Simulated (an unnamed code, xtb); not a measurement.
PBE against r2SCAN0 for AlCl2, multiplicity 2. Each level is taken at its own relaxed geometries (xtb for GFN2-xTB; the unnamed code for the rest; where no basis is named, def2-TZVP; DFT functionals carry a dispersion term only where D3 is named).

The structure compared is the lowest at r2SCAN0 among those that both levels reach and that pass the checks made (modes over 15 cm⁻¹, clear bonding, no singlet with degenerate open orbitals and, where defined, T1 under 0.022 for singlets or 0.03 for open shells and <S²> within 0.1 of the pure value). Its geometry at r2SCAN0:

```xyz
3

Al     0.4786    -0.2276     0.4778
Cl     1.0959     0.5895    -1.3499
Cl    -1.5746    -0.3619     0.8721
```
Charge 0, spin multiplicity 2.

```
quantity                               GFN2-xTB    PBE  r2SCAN0  PBE − r2SCAN0
-------------------------------------  --------  -----  -------  -------------
mean Cl–Al bond (Å)                       2.050  2.121    2.095         +0.026
highest mode (cm⁻¹)                         592    551      583            -32
harmonic zero-point energy (kcal/mol)      1.62   1.61     1.72          -0.11
```

From some starts the two end differently, for example:
- positions of Al1 and Cl2 exchanged: PBE gives complex of AlCl + Cl (closest contact Cl···Cl 2.7 Å) (C∞v minimum); r2SCAN0 gives same bonds (C2v minimum, 0.0 kcal/mol above the structure compared).

The ab initio and DFT runs are unrestricted. Only some starts were tried; other isomers or loose complexes may lie lower. Modes are matched by rank, not by symmetry. 

r2SCAN0 is itself an approximate functional, so these are differences between two approximations. Differences are taken before rounding.
Like structures have the same bonds, angles within 12° and torsions within 30°; open shells and d-metal species must also agree within 0.045 Å and 12 % in the top mode, and such a diatomic may not be both longer by over 0.015 Å and stiffer by over 3 % at one level, to screen out the grossest mismatches of electronic state.
GFN2-xTB: This xTB method has no spin polarisation; the multiplicity only sets the occupations.
Bonds are judged by distance (1.2 times the sum of covalent radii, 1.32 for bridging hydrogen, 1.5 where pieces are held stiffly; atoms across a flat four-ring of two O, N, S or halogen bridges, and doubly bridged s-block atoms, are not joined).
